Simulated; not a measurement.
`C=[C](F)[GaH2]` and `C=C(F)Cl` differ in one atom or group.

PBE0-D4/def2-TZVP geometries, multiplicity 1.

Scalar relativity is left out up to krypton.

| property | `C=[C](F)[GaH2]` |
| --- | --- |
| HOMO energy (PBE/def2-TZVPP) / eV | -6.62 |
| HOMO energy (PBE0/def2-TZVPP) / eV | -7.79 |
| HOMO–LUMO gap (ωB97M-V/def2-TZVPP) / eV | 9.80 |
| size of the dipole moment (B3LYP/def2-TZVPP) / D | 1.26 |
| zero-point energy (PBE0-D4/def2-TZVP) / kJ/mol | 124.1 |
| LUMO energy (B3LYP/def2-TZVPP) / eV | -2.26 |

Problem. What does the change do to each property? (Estimate.)

Solution. The calculation gave: 
```tsv
property	`C=C(F)Cl`	shift
HOMO energy (PBE/def2-TZVPP) / eV	-6.42	0.20
HOMO energy (PBE0/def2-TZVPP) / eV	-7.66	0.13
HOMO–LUMO gap (ωB97M-V/def2-TZVPP) / eV	11.96	2.16
size of the dipole moment (B3LYP/def2-TZVPP) / D	1.22	-0.04
zero-point energy (PBE0-D4/def2-TZVP) / kJ/mol	92.7	-31.4
LUMO energy (B3LYP/def2-TZVPP) / eV	-0.36	1.90
```

With PBE0 the HOMO rises by 0.13 eV and the LUMO rises by 1.89 eV, so the gap widens by about 1.76 eV. PBE moves the HOMO by 0.20 eV and ωB97M-V by 0.16 eV. The zero-point energy changes by -31.4 kJ/mol with -6 modes. Dipoles are sizes alone; their direction can turn.

B3LYP here is the variant with VWN-RPA as its local correlation; programs differ in this.

Positive LUMOs are unbound, so they and the gaps depend on the basis.

Wall-clock times of runs on species here (6 to 8 atoms): PBE0-D4/def2-TZVPP single point (2 runs), 2.6 to 3.2 s each; B97M-V/def2-TZVPP single point (2 runs), 7 to 9.5 s each; PBE0-D4/def2-TZVP relaxation (2 runs), 24 to 28 s each; PBE0-D4/def2-TZVP vibrational analysis (2 runs), 73 s to 1.8 min each. They ran on 2 threads of Arm Neoverse V2 (where recorded). Some hosts were shared, and the program was a development build.
